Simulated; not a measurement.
Species: neutral radon. Configuration: [Rn].

All-electron calculation, Dirac Kohn-Sham, BLYP, spin-unpolarised, spherical densities, finite nucleus; Fermi nuclear charge, rms radius 5.6915 fm. Program: a radial shooting solver on a logarithmic mesh with Libxc functionals.

Energy parts (hartree):
total: -23613.1490
kinetic: 27972.5035
electron-nucleus: -60154.7508
Hartree: 8994.5222
exchange-correlation: -425.4238

Orbitals (lengths in bohr, moments of r in powers of bohr; <r^-3> diverges for s and p1/2):
orbital,occ.,eigenvalue (hartree),<r^-3>,small-component weight
1s1/2,2,-3614.792,-,1.09e-01
2s1/2,2,-657.6535,-,2.53e-02
2p1/2,2,-633.1344,-,2.55e-02
2p3/2,4,-532.0313,27710,2.21e-02
3s1/2,2,-161.2459,-,8.60e-03
3p1/2,2,-150.0350,-,8.56e-03
3p3/2,4,-127.1696,6675,7.57e-03
3d3/2,4,-108.8266,1179,7.46e-03
3d5/2,6,-104.0385,940.7,7.20e-03
4s1/2,2,-38.41100,-,3.03e-03
4p1/2,2,-33.45426,-,2.93e-03
4p3/2,4,-27.70588,1690,2.55e-03
4d3/2,4,-19.64907,274.7,2.34e-03
4d5/2,6,-18.57812,213.8,2.25e-03
4f5/2,6,-8.06013,49.66,1.90e-03
4f7/2,8,-7.80135,46.83,1.86e-03
5s1/2,2,-7.36187,-,8.84e-04
5p1/2,2,-5.56269,-,7.95e-04
5p3/2,4,-4.35925,350.3,6.70e-04
5d3/2,4,-1.77742,42.58,4.81e-04
5d5/2,6,-1.61498,32.48,4.54e-04
6s1/2,2,-0.79201,-,1.68e-04
6p1/2,2,-0.37431,-,1.15e-04
6p3/2,4,-0.24339,35.16,8.36e-05

The highest occupied level is 6p3/2 at -6.623 eV. The density falls to 0.001 e/bohr^3 at r = 4.61 bohr. Summed over all electrons, <r^2> = 76.94 bohr^2, which gives a Langevin (diamagnetic) susceptibility term of -60.9 x 10^-6 cm^3/mol.

Time and hardware: the calculation behind this took 0.18 s (wall time) on one thread (processor not recorded).
